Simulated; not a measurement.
All-electron atom: Hf I in [Xe] 4f14 5d2 6s2.

Method: Dirac Kohn-Sham, BLYP, spin-unpolarised, spherical densities, finite nucleus; open shells fill j = l - 1/2 first; Fermi nuclear charge, rms radius 5.347 fm; computed with a radial shooting solver on a logarithmic mesh with Libxc functionals.

Energy parts (eV):
part                       energy
total                  -410798.28
kinetic                 459357.31
electron-nucleus      -1022915.64
Hartree                 161211.84
exchange-correlation     -8451.78

Orbitals (lengths in bohr, moments of r in powers of bohr; <r^-3> diverges for s and p1/2; r(max) is where P^2 peaks; r(90%) holds 90 % of the orbital's charge):
| orbital | occ. | eigenvalue (eV) | <r^-3> | <1/r> | r(90%) | r(max) | small-component weight |
|---|---|---|---|---|---|---|---|
| 1s1/2 | 2 | -65184.65 | - | 83.78 | 0.0345 | 0.01190 | 7.33e-02 |
| 2s1/2 | 2 | -11140.92 | - | 20.31 | 0.125 | 0.06826 | 1.65e-02 |
| 2p1/2 | 2 | -10643.01 | - | 20.28 | 0.110 | 0.05091 | 1.66e-02 |
| 2p3/2 | 4 | -9450.833 | 14850 | 17.23 | 0.120 | 0.05753 | 1.51e-02 |
| 3s1/2 | 2 | -2537.765 | - | 7.450 | 0.306 | 0.1924 | 5.41e-03 |
| 3p1/2 | 2 | -2316.471 | - | 7.367 | 0.298 | 0.1804 | 5.35e-03 |
| 3p3/2 | 4 | -2061.008 | 3320 | 6.580 | 0.318 | 0.1940 | 4.92e-03 |
| 3d3/2 | 4 | -1685.463 | 571.4 | 6.472 | 0.290 | 0.1523 | 4.80e-03 |
| 3d5/2 | 6 | -1629.738 | 490.6 | 6.284 | 0.296 | 0.1561 | 4.68e-03 |
| 4s1/2 | 2 | -510.6039 | - | 3.124 | 0.673 | 0.4378 | 1.77e-03 |
| 4p1/2 | 2 | -419.8689 | - | 3.014 | 0.691 | 0.4382 | 1.68e-03 |
| 4p3/2 | 4 | -361.3623 | 760.3 | 2.739 | 0.739 | 0.4672 | 1.51e-03 |
| 4d3/2 | 4 | -212.0370 | 113.5 | 2.520 | 0.794 | 0.4658 | 1.32e-03 |
| 4d5/2 | 6 | -201.3233 | 95.48 | 2.453 | 0.812 | 0.4751 | 1.27e-03 |
| 4f5/2 | 6 | -17.2146 | 15.99 | 1.933 | 1.14 | 0.4517 | 8.44e-04 |
| 4f7/2 | 8 | -15.4708 | 15.21 | 1.902 | 1.16 | 0.4569 | 8.23e-04 |
| 5s1/2 | 2 | -66.3527 | - | 1.181 | 1.64 | 1.016 | 3.71e-04 |
| 5p1/2 | 2 | -40.6862 | - | 1.046 | 1.86 | 1.099 | 2.97e-04 |
| 5p3/2 | 4 | -32.9216 | 98.46 | 0.9486 | 2.03 | 1.187 | 2.52e-04 |
| 5d3/2 | 2 | -2.6877 | 4.920 | 0.5488 | 4.11 | 1.672 | 8.56e-05 |
| 5d5/2 | 0 | -2.2499 | 3.847 | 0.5208 | 4.38 | 1.738 | 7.73e-05 |
| 6s1/2 | 2 | -4.9016 | - | 0.3653 | 5.18 | 2.890 | 3.92e-05 |

The highest occupied level is 5d3/2 at -2.688 eV. For comparison, the ionisation energy in NIST's Atomic Spectra Database is 6.825 eV (measured). In exact Kohn-Sham theory the highest level is minus the ionisation energy, but local and semilocal functionals leave it too shallow, through self-interaction and a potential that decays too fast; potentials with the right tail come closer. Summed over all electrons, <r^2> = 72.89 bohr^2, which gives a Langevin (diamagnetic) susceptibility term of -57.7 x 10^-6 cm^3/mol. The electron density at the nucleus is 1.209e+06 e/bohr^3.

Beside tabulated values, note that spin-unpolarised runs miss the spin-polarisation part of the exchange energy of open shells.

Cost: the run behind this took 0.21 s of wall time on one thread (processor not recorded).
